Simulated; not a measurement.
Species: Db7+. Configuration: [Rn] 5f12. Calculated with a radial shooting solver on a logarithmic mesh with Libxc functionals: Dirac Kohn-Sham, PBE, spin-unpolarised, spherical densities, finite nucleus; open shells fill j = l - 1/2 first; Fermi nuclear charge, rms radius 5.96 fm (estimated from 0.836 A^(1/3) + 0.57 fm).

Normalised radial functions P(r) = r R(r) (large component), r in bohr:

```
   r/bohr * 6p1/2, o 5f7/2 (the largest magnitude, 1.19, reaches the edge; | marks zero, & curves that meet)
0.0008493                             o*
0.0009808                             o*
 0.001133                             o*
 0.001308                             o*
 0.001511                             o*
 0.001745                             o*
 0.002015                             o*
 0.002327                             o*
 0.002688                             o*
 0.003104                             o *
 0.003585                             o *
  0.00414                             o *
 0.004819                             o *
 0.005566                             o  *
 0.006428                             o  *
 0.007423                             o  *
 0.008573                             o   *
 0.009901                             o   *
  0.01143                             o    *
  0.01321                             o    *
  0.01525                             o    *
  0.01761                             o    *
  0.02034                             o    *
  0.02349                             o    *
  0.02713                             o   *
  0.03133                             o  *
  0.03618                             |o*
  0.04179                             *o
  0.04826                           * |o
  0.05574                         *   | o
  0.06437                       *     |  o
  0.07434                      *      |   o
  0.08585                      *      |     o
  0.09915                        *    |       o
   0.1145                           * |         o
   0.1322                             | *         o
   0.1527                             |     *       o
   0.1764                             |        *     o
   0.2037                             |         *    o
   0.2352                             |      *     o
   0.2717                             | *      o
   0.3138                        *    |   o
   0.3624                  *       o  |
   0.4185               *  o          |
   0.4872           o    *            |
   0.5626      o                *     |
   0.6498   o                         |  *
   0.7504  o                          |            *
   0.8667    o                        |                    *
    1.001       o                     |                        *
    1.156           o                 |                        *
    1.335                o            |                     *
    1.542                    o        |                *
     1.78                       o     |          *
    2.056                          o  |     *
    2.375                           o |  *
    2.743                            o|*
    3.167                             &
    3.658                             &
    4.224                             &
```

6p1/2: eigenvalue -144.76 eV, 4 radial nodes at r = 0.0410, 0.123, 0.284, 0.619 bohr, <r> = 1.16 bohr, 90 % of the charge inside 1.64 bohr. 5f7/2: eigenvalue -116.43 eV, 1 radial node at r = 0.340 bohr, <r> = 0.860 bohr, 90 % of the charge inside 1.31 bohr.

The calculation behind this needed 0.2 s (wall time) on one thread (processor not recorded).
